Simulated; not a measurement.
`C[S][Sn][F]` + H₂O → `[OH][Sn][F]` + CH₃SH at 600 K and 1 bar (formal hydrolysis of the Sn–S bond).

Calculated with an electronic-structure code (gas phase, PBE0-D4/def2-TZVP geometries, no zero-point term in ΔE). CCSD(T)/CBS is the MP2 limit (def2-TZVPP, def2-QZVPP) plus CCSD(T) − MP2 in def2-TZVPP, frozen cores. This one scheme is used for every species. Elements past krypton have def2 core potentials. For Sn outer-core shells are correlated without core-valence functions, which leaves a few kJ/mol of doubt a bond. Each species was taken in one conformer, which may not be the lowest.

| species | CCSD(T)/CBS energy (Eh) | H − E (kJ/mol) | S (J/(mol·K)) |
| --- | --- | --- | --- |
| `C[S][Sn][F]` | -751.53065 | 155.2 | 411.5 |
| H₂O | -76.37941 | 76.8 | 212.8 |
| `[OH][Sn][F]` | -389.66871 | 71.4 | 338.3 |
| CH₃SH | -438.22835 | 152.3 | 296.8 |

H − E and S are ideal-gas, rigid-rotor, harmonic terms from PBE0-D4/def2-TZVP, for one conformer and one mirror image of each species. 1 Eh = 2625.50 kJ/mol, R = 8.31446 J/(mol·K).

**Question.** By hand: ΔE, ΔH, ΔS and ΔG.

**Answer.** ΔE = (-389.66871) + (-438.22835) − (-751.53065) − (-76.37941) = 0.01300 Eh = 34.1 kJ/mol. Δ(H − E) = 71.4 + 152.3 − 155.2 − 76.8 = -8.3, so ΔH = 25.8 kJ/mol. ΔS = 338.3 + 296.8 − 411.5 − 212.8 = 10.8 J/(mol·K). ΔG = 25.8 − 600 × (10.8)/1000 = 19.3 kJ/mol.

**Question.** By hand: the equilibrium constant, and the temperature at which ΔG would vanish if ΔH and ΔS stayed fixed.

**Answer.** log₁₀ K = −ΔG/(RT ln 10) = -1.7. ΔG = 0 at ΔH/ΔS = 2389 K, though so small a ΔS makes that figure unsure.

The number of gas molecules stays the same, so ΔS is small and ΔH decides. A doubt of 5 kJ/mol in ΔE shifts log₁₀ K by 0.4 here. Other conformers and mirror images would add mixing entropy, several J/(mol·K) or more a flexible species. These are equilibria of isolated gas molecules and say nothing of rates. Largest T1 diagnostic: 0.018 (customary marks: 0.02 for closed shells, 0.045 for open ones).

Wall-clock times of runs on species here (3 to 7 atoms): PBE0-D4/def2-TZVPP single point (4 runs), 0.2 to 3.9 s each on 2 to 4 threads; PBE0-D4/def2-TZVP relaxation (4 runs), 0.8 to 37 s each on 2 to 4 threads; CCSD(T)/def2-TZVPP single point (4 runs), 0.3 s to 2.5 min each on 2 to 4 threads; PBE0-D4/def2-TZVP vibrational analysis (4 runs), 0.8 s to 2.3 min each on 2 to 4 threads; CCSD(T)/def2-QZVPP single point (3 runs), 1.4 to 86 s each on 2 to 4 threads; MP2/def2-QZVPP single point, 21 s on 2 threads. They ran on Arm Neoverse V2 or Intel Xeon 6975P-C (where recorded). Some hosts were shared, so the times are rough. The program was a development build.
